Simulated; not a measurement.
Bk+, configuration [Rn] 5f9 7s0.5 6f0.5 (fractional occupations, a model configuration).

Method: Dirac Kohn-Sham, BLYP, spin-unpolarised, spherical densities, finite nucleus; open shells fill j = l - 1/2 first; Fermi nuclear charge, rms radius 5.82 fm (estimated from 0.836 A^(1/3) + 0.57 fm); computed with a radial shooting solver on a logarithmic mesh with Libxc functionals.

Energy parts (hartree):
| part | energy |
|---|---|
| total | -32200.1886 |
| kinetic | 40601.9991 |
| electron-nucleus | -84166.2593 |
| Hartree | 11894.0037 |
| exchange-correlation | -529.9321 |

Orbitals (lengths in bohr, moments of r in powers of bohr; r(max) is where P^2 peaks):
\begin{tabular}{lrrrrrr}
orbital & occ. & eigenvalue (hartree) & r(max) & <r> & <1/r> & small-component weight \\ \hline
1s1/2 & 2 & -4840.514 & 0.007361 & 0.01260 & 135.0 & 1.44e-01 \\
2s1/2 & 2 & -922.9323 & 0.04471 & 0.05203 & 34.58 & 3.44e-02 \\
2p1/2 & 2 & -892.8516 & 0.03137 & 0.04176 & 34.61 & 3.46e-02 \\
2p3/2 & 4 & -709.2054 & 0.04098 & 0.05270 & 24.24 & 2.86e-02 \\
3s1/2 & 2 & -237.0701 & 0.1266 & 0.1358 & 12.50 & 1.19e-02 \\
3p1/2 & 2 & -223.0639 & 0.1167 & 0.1271 & 12.43 & 1.19e-02 \\
3p3/2 & 4 & -180.1654 & 0.1356 & 0.1467 & 9.677 & 1.01e-02 \\
3d3/2 & 4 & -157.9267 & 0.1038 & 0.1260 & 9.582 & 9.99e-03 \\
3d5/2 & 6 & -149.4960 & 0.1088 & 0.1317 & 9.059 & 9.56e-03 \\
4s1/2 & 2 & -62.40659 & 0.2809 & 0.2937 & 5.367 & 4.41e-03 \\
4p1/2 & 2 & -55.93451 & 0.2762 & 0.2909 & 5.262 & 4.31e-03 \\
4p3/2 & 4 & -44.45342 & 0.3123 & 0.3288 & 4.318 & 3.62e-03 \\
4d3/2 & 4 & -34.15682 & 0.2992 & 0.3234 & 4.144 & 3.41e-03 \\
4d5/2 & 6 & -32.08597 & 0.3094 & 0.3344 & 3.960 & 3.25e-03 \\
4f5/2 & 6 & -18.52178 & 0.2598 & 0.3190 & 3.712 & 2.91e-03 \\
4f7/2 & 8 & -17.95841 & 0.2642 & 0.3243 & 3.643 & 2.84e-03 \\
5s1/2 & 2 & -14.36102 & 0.5755 & 0.6020 & 2.421 & 1.49e-03 \\
5p1/2 & 2 & -11.73676 & 0.5886 & 0.6219 & 2.310 & 1.39e-03 \\
5p3/2 & 4 & -8.84708 & 0.6616 & 0.7023 & 1.952 & 1.14e-03 \\
5d3/2 & 4 & -4.99244 & 0.7052 & 0.7745 & 1.731 & 9.31e-04 \\
5d5/2 & 6 & -4.56280 & 0.7286 & 0.8026 & 1.658 & 8.75e-04 \\
6s1/2 & 2 & -2.29152 & 1.215 & 1.334 & 1.006 & 3.57e-04 \\
6p1/2 & 2 & -1.52454 & 1.321 & 1.492 & 0.8890 & 2.83e-04 \\
6p3/2 & 4 & -1.07982 & 1.535 & 1.762 & 0.7319 & 2.01e-04 \\
5f5/2 & 6 & -0.45967 & 0.8909 & 1.220 & 1.111 & 4.27e-04 \\
5f7/2 & 3 & -0.40635 & 0.9100 & 1.269 & 1.073 & 4.02e-04 \\
7s1/2 & 0.5 & -0.39722 & 3.103 & 3.520 & 0.3562 & 4.88e-05 \\
6f5/2 & 0.5 & -0.07070 & 9.157 & 10.13 & 0.1144 & 3.98e-06 \\
6f7/2 & 0 & -0.07051 & 9.193 & 10.18 & 0.1143 & 4.20e-06 \\
\end{tabular}

The highest occupied level is 6f5/2 at -1.924 eV. The density falls to 0.001 e/bohr^3 at r = 4.12 bohr.

Run time: the calculation behind this took 0.32 s (wall time) on one thread (processor not recorded).
